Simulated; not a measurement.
Reactions of `[CH3][Zn][CH2]Cl`.

Isolated molecules relaxed with PBE0-D4/def2-TZVP; ΔE leaves out vibrations. CBS: MP2 limit from def2 TZ/QZ plus the TZ coupled-cluster correction, frozen cores. This one scheme is used for every species. DFT in def2-TZVPP. Triplets are unrestricted, without spin–orbit coupling. For Ge, Se outer-core shells are correlated without core-valence functions, which leaves a few kJ/mol of doubt a bond. Scalar relativity is left out up to krypton. One conformer a species, not always the lowest.

```json
{"reaction": "`[CH3][Zn][CH2]Cl` + `OC(F)[SeH]` → `COC(F)[SeH]` + `Cl[CH2][ZnH]`", "HF/CBS(def2) (eV)": "0.62", "PBE0-D4 (eV)": "0.84", "CCSD(T)/CBS(def2) (eV)": "0.87"}
{"reaction": "`[CH3][Zn][CH2]Cl` + `C=N` → `N=CCCl` + `[CH3][ZnH]`", "HF/CBS(def2) (eV)": "-0.04", "PBE0-D4 (eV)": "-0.07", "CCSD(T)/CBS(def2) (eV)": "0.03"}
{"reaction": "`[CH3][Zn][CH2]Cl` + `FCS` → `[CH3][Zn][CH](F)S` + `CCl`", "HF/CBS(def2) (eV)": "0.12", "PBE0-D4 (eV)": "0.04", "CCSD(T)/CBS(def2) (eV)": "0.05"}
{"reaction": "`[CH3][Zn][CH2]Cl` + H₂S → `[CH3][Zn][CH2]S` + HCl", "HF/CBS(def2) (eV)": "-0.04", "PBE0-D4 (eV)": "-0.14", "CCSD(T)/CBS(def2) (eV)": "-0.14"}
{"reaction": "`[CH3][Zn][CH2]Cl` + `[SiH3][NH][GeH3]` → `Cl[CH2][ZnH]` + `C[SiH2][NH][GeH3]`", "HF/CBS(def2) (eV)": "-0.22", "PBE0-D4 (eV)": "-0.20", "CCSD(T)/CBS(def2) (eV)": "-0.14"}
{"reaction": "`[CH3][Zn][CH2]Cl` + H₂ → `[CH3][ZnH]` + `CCl`", "HF/CBS(def2) (eV)": "-0.68", "PBE0-D4 (eV)": "-0.41", "CCSD(T)/CBS(def2) (eV)": "-0.34"}
{"reaction": "`[CH3][Zn][CH2]Cl` → `[CH2]` (triplet) + `Cl[CH2][ZnH]`", "HF/CBS(def2) (eV)": "3.20", "PBE0-D4 (eV)": "4.78", "CCSD(T)/CBS(def2) (eV)": "4.86"}
{"reaction": "`[CH3][Zn][CH2]Cl` + H–F → `[CH3][Zn][F]` + `CCl`", "HF/CBS(def2) (eV)": "-1.43", "PBE0-D4 (eV)": "-1.07", "CCSD(T)/CBS(def2) (eV)": "-1.10"}
{"reaction": "`[CH3][Zn][CH2]Cl` + `FC(F)(F)[SeH]` → `[CH3][Zn][Se]C(F)(F)F` + `CCl`", "HF/CBS(def2) (eV)": "-1.68", "PBE0-D4 (eV)": "-1.47", "CCSD(T)/CBS(def2) (eV)": "-1.49"}
{"reaction": "`[CH3][Zn][CH2]Cl` + `O[SiH](F)[SiH2]Cl` → `[CH3][Zn][SiH2]Cl` + `O[SiH](F)CCl`", "HF/CBS(def2) (eV)": "-0.65", "PBE0-D4 (eV)": "-0.54", "CCSD(T)/CBS(def2) (eV)": "-0.54"}
```

Largest T1 diagnostic: 0.016, for `[CH3][Zn][F]`.

Wall-clock times of runs on species here (2 to 13 atoms): PBE0-D4/def2-TZVPP single point (24 runs), 0.05 to 14 s each on 2 to 4 threads; PBE0-D4/def2-TZVP relaxation (24 runs), 0.15 s to 3.2 min each on 2 to 4 threads, plus one NVIDIA H100 GPU for one of the runs; CCSD(T)/def2-TZVPP single point (16 runs), 0.1 s to 5.4 min each on 2 to 4 threads; PBE0-D4/def2-TZVP vibrational analysis (21 runs), 0.15 s to 5.5 min each on 2 to 4 threads, plus one NVIDIA H100 GPU for one of the runs. They ran on various AMD EPYC, Arm Neoverse and Intel Xeon processors (where recorded). Some hosts and some GPUs were shared with other jobs. The program was a development build.
